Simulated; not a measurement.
Reaction (substitution at a C–B bond): `CB1O[SiH]1N` + `[Cl][SnH2][SeH]` → `C[Se][SnH2][Cl]` + `N[SiH]1BO1`

Calculated with an electronic-structure code (gas phase, PBE0-D4/def2-TZVP geometries, no zero-point term in ΔE). CCSD(T)/CBS adds triple-zeta CCSD(T) − MP2 to the extrapolated MP2 energy (def2 sets, frozen cores). DFT in def2-TZVPP. B3LYP here is the variant with VWN-RPA as its local correlation; programs differ in this. Elements past krypton have def2 core potentials. For Se, Sn outer-core shells are correlated without core-valence functions, which leaves a few kJ/mol of doubt a bond. Scalar relativity is left out up to krypton. One conformer a species, not always the lowest.

Problem. Is it downhill or uphill in electronic energy at CCSD(T)/CBS, and by how much? (Estimate.)

Solution. Computed: Uphill: ΔE = +0.63 eV.

Problem. What do these levels give: PBE-D4, PBE0-D4, B3LYP-D4, B2PLYP, r2SCAN, PBE0, HF/def2-TZVPP, MP2/def2-TZVPP, SCS-MP2/def2-TZVPP, CCSD(T)/def2-TZVPP, MP2/def2-QZVPP, MP2/CBS(def2)? (An estimate is asked.)

Solution. Computed: PBE-D4 0.67, PBE0-D4 0.69, B3LYP-D4 0.65, B2PLYP 0.66, r2SCAN 0.71, PBE0 0.71, HF/def2-TZVPP 0.69, MP2/def2-TZVPP 0.62, SCS-MP2/def2-TZVPP 0.60, CCSD(T)/def2-TZVPP 0.64, MP2/def2-QZVPP 0.61, MP2/CBS(def2) 0.61 eV.

Largest T1 diagnostic among the species: 0.015.

The D4 term adds −0.05 eV with B3LYP and −0.02 eV with PBE0; it sums over pairs of atoms, weighted by their polarisabilities, and B3LYP, whose exchange is more repulsive, gets the larger term. In def2-TZVPP, CCSD(T) changes the Hartree–Fock value by −0.05 eV (the triples alone add −0.02 eV) and MP2 changes it by −0.07 eV.

Wall-clock times of runs on species here (6 to 11 atoms): PBE-D4/def2-TZVPP single point (4 runs), 2 to 2.9 s each; B3LYP-D4/def2-TZVPP single point (4 runs), 3.1 to 6.5 s each; PBE0-D4/def2-TZVP relaxation (4 runs), 21 to 36 s each; PBE0-D4/def2-TZVP vibrational analysis (3 runs), 73 s to 2.9 min each. They ran on 2 to 4 threads of various AMD EPYC and Arm Neoverse processors (where recorded). Some hosts were shared, and the program was a development build.
